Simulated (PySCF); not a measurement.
Computed shifts of a molecule C5H6O2, PBE/pcSseg-1 (PySCF), GIAO, gas phase, equivalent atoms averaged, in ppm (number of nuclei): ¹³C: 121.4 (1), 113.2 (1), 82.3 (1), 74.9 (1), 33.7 (1). ¹H: 6.82 (2), 6.69 (1), 2.83 (2), 1.96 (1). References: ¹³C against TMS (σ = 182.0 ppm); ¹⁷O against H2O (σ = 334.3 ppm); ¹H against TMS (σ = 31.49 ppm), references at their B3LYP-D3(BJ)/def2-TZVP geometries, non-relativistic. Geometry optimised at PBE0-D3(BJ)/def2-SVP. The values are those of a single conformer.

Problem. Identify the compound among the candidates.
(A) CC1=COCC1=O
(B) C#CCC1OCO1
(C) C#C[C@H]1O[C@@H](C)O1
(D) C=C1O[C@H](C)C1=O

Solution. B, C#CCC1OCO1
